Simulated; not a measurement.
All-electron atom: Hs V in [Rn] 5f14 6d2 6f2 (not the ground configuration).

All-electron calculation, scalar-relativistic Kohn-Sham, BLYP, spin-polarised, spherical densities, finite nucleus; open shells are filled with parallel spins first (spin-orbit coupling, left out, can overturn this in heavy ions); Fermi nuclear charge, rms radius 5.97 fm (estimated from 0.836 A^(1/3) + 0.57 fm). Program: a radial shooting solver on a logarithmic mesh with Libxc functionals.

Energy parts (hartree):
total: -42521.2120
kinetic: 54612.8760
electron-nucleus: -111628.9684
Hartree: 15130.8795
exchange-correlation: -635.9991

Orbitals (lengths in bohr, moments of r in powers of bohr; <r^-3> diverges for s and p1/2; r(max) is where P^2 peaks):
orbital,occ.,eigenvalue (hartree),<1/r>,<r^-3>,<r^2>,r(max)
1s down,1,-6401.398,170.6,-,0.0001598,0.005804
1s up,1,-6401.398,170.6,-,0.0001598,0.005804
2s up,1,-1281.575,40.31,-,0.002334,0.03682
2s down,1,-1281.572,40.31,-,0.002334,0.03682
2p up,3,-987.9867,29.84,97460,0.002340,0.03347
2p down,3,-987.9842,29.84,97460,0.002340,0.03347
3s up,1,-341.1611,14.50,-,0.01511,0.1060
3s down,1,-341.1593,14.50,-,0.01511,0.1060
3p up,3,-262.3691,11.65,25240,0.01764,0.1133
3p down,3,-262.3672,11.65,25240,0.01764,0.1133
3d up,5,-210.6791,10.56,2338,0.01498,0.09359
3d down,5,-210.6765,10.56,2338,0.01498,0.09359
4s up,1,-96.58899,6.352,-,0.06771,0.2348
4s down,1,-96.58627,6.352,-,0.06771,0.2348
4p up,3,-71.04924,5.268,7202,0.08397,0.2598
4p down,3,-71.04685,5.268,7202,0.08397,0.2598
4d up,5,-51.36077,4.727,625.7,0.09055,0.2623
4d down,5,-51.35792,4.727,625.7,0.09054,0.2623
4f up,7,-32.51743,4.376,146.4,0.08287,0.2219
4f down,7,-32.51440,4.376,146.4,0.08286,0.2219
5s up,1,-25.39183,2.991,-,0.2655,0.4705
5s down,1,-25.38439,2.991,-,0.2655,0.4705
5p up,3,-16.98938,2.478,1993,0.3518,0.5346
5p down,3,-16.98246,2.478,1992,0.3519,0.5346
5d up,5,-9.96067,2.105,150.2,0.4593,0.5902
5d down,5,-9.95390,2.105,150.2,0.4590,0.5902
6s up,1,-5.77513,1.326,-,1.157,0.9517
6s down,1,-5.74922,1.332,-,1.149,0.9502
6p up,3,-3.62024,1.034,372.7,1.775,1.152
6p down,3,-3.57149,1.041,379.6,1.757,1.147
5f up,7,-3.51286,1.634,23.55,0.7423,0.6691
5f down,7,-3.49957,1.639,23.68,0.7356,0.6689
6d up,2,-1.90591,0.7500,18.64,3.224,1.485
6d down,0,-1.83706,0.7539,18.98,3.209,1.476
6f up,2,-0.80428,0.4144,1.248,9.907,2.589

The highest occupied level is 6f up at -21.885 eV. The configuration is held as typed, so some empty levels lie below it. The spin density at the nucleus is -92.58 e/bohr^3 (1s -0.40, 2s -5.54, 3s 0.47, 4s 4.51, 5s -1.83, 6s -89.78). The density falls to 0.001 e/bohr^3 at r = 4.41 bohr. The electron density at the nucleus is 2.822e+07 e/bohr^3 (large components only). Spin moment in Bohr magnetons: 4.

Run time: the calculation behind this needed 0.34 s on one thread of AMD EPYC 7R43. The host was shared with other jobs, which can slow a run.
